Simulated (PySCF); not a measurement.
**Computed data sheet: `[Br][Ga]1[CH2]CC[CH2]1`**

Species: C4H8BrGa.
Z-matrix (Å and degrees, PBE0-D3(BJ)/def2-SVP geometry), rows numbered from 1:
```
Br
Ga  1  2.2920
C   2  1.9744  1  131.11
C   3  1.5360  2   99.40  1  -166.80
C   4  1.5437  3  111.84  2   -36.18
C   5  1.5363  4  111.98  3    52.43
H   3  1.0988  2  115.88  1   -44.33
H   3  1.1045  2  108.92  1    76.59
H   4  1.1052  3  109.18  2    83.71
H   4  1.1029  3  111.70  2  -159.40
H   5  1.1030  4  109.60  3   176.93
H   5  1.1053  4  108.32  3   -67.94
H   6  1.1042  2  109.12  1    74.89
H   6  1.0991  2  115.70  1   -46.00
```

From PBE0-D3(BJ)/def2-SVP geometry optimisation, gas phase (PySCF):

```yaml
Point_group: C2
Rotational_constants_A_B_C: 5.245, 0.784, 0.699 GHz
```

**PBE0/def2-SVPD ground state, ΔSCF and vertical TDDFT (core frozen in the response) (PySCF)**

```yaml
Dipole_moment: 2.26 D
HOMO_energy: -7.08 eV
LUMO_energy: -1.06 eV
HOMO–LUMO_gap: 6.02 eV
Lowest_singlet_excitation: 4.58 eV (271 nm, f = 0.000)
Strongest_line_among_the_10_lowest_singlet_transitions: S10 at 7.15 eV (173 nm, f = 0.169)
Lowest_triplet_excitation_Tamm–Dancoff: 4.30 eV
Static_isotropic_polarisability: 96.9 au
Vertical_ionisation_energy: 8.86 eV
Electronic_spatial_extent_⟨r²⟩_about_the_centre_of_nuclear_charge: 1523 bohr²
```

From PBE/pcSseg-1 ground state and GIAO shieldings, non-relativistic (PySCF):

```yaml
13C_chemical_shifts_computed_TMS_as_zero_by_class: 30.2 (C4/C5), 18.0 (C3/C6) ppm
1H_chemical_shifts_computed_TMS_as_zero_by_class: 1.78 (H9/H10/H11/H12), 0.65 (H7/H8/H13/H14) ppm
Isotropic_shieldings_of_nuclei_other_than_C_and_H_by_class: 966 (Ga2), 2377 (Br1) ppm
```

From B3LYP/pcJ-1 Br:pcSseg-1 Ga:pcSseg-1 indirect spin-spin coupling, non-relativistic, gas phase; spin–dipole term left out (PySCF):

```yaml
Largest_of_the_computed_one-bond_spin–spin_couplings_means_over_like_bonds: 13C–1H +140.3 (C3–H7 and 3 like it), 13C–1H +134.2 (C4–H9 and 3 like it), 13C–13C +34.8 (C4–C5), 13C–13C +34.7 (C3–C4 and 1 like it) Hz
```

Monoisotopic mass (most abundant isotopes): 203.9065 u.

The principal polarisabilities are 74.3, 90.1 and 126.3 au; their mean is the isotropic value. The largest Löwdin shares of the HOMO are 0.23 on C3, 0.22 on C6, 0.17 on Br1 and 0.17 on Ga2. No computed singlet falls in the visible range (750 to 380 nm, 1.65 to 3.26 eV); S1 lies 1.32 eV above its blue end. The largest Löwdin shares of the LUMO are 0.49 on Ga2, 0.19 on Br1, 0.11 on C6 and 0.11 on C3. The rotational constants make it an asymmetric top with κ = (2B − A − C)/(A − C) = -0.96, nearer the prolate limit (−1). A dipole of 2.26 D is allowed in C2, and pure rotational transitions are dipole-allowed.

 Relativistic effects, spin–orbit coupling among them, are left out although an element past zinc is present. Atoms bound to Ga lack the heavy atom's spin–orbit term in their shielding, so their NMR values are less reliable. NMR classes are plain means over equivalent atoms (diastereotopic ones count apart unless rotation or inversion swaps them), as if these changed places fast; in this geometry the members of some classes differ.

For the spin–spin coupling job (B3LYP/pcJ-1 (pcSseg-1 on Br, pcSseg-1 on Ga)), on one thread of an Arm Neoverse V2, no GPU (shared host), this took 75 s wall.

One conformer stands for the species.
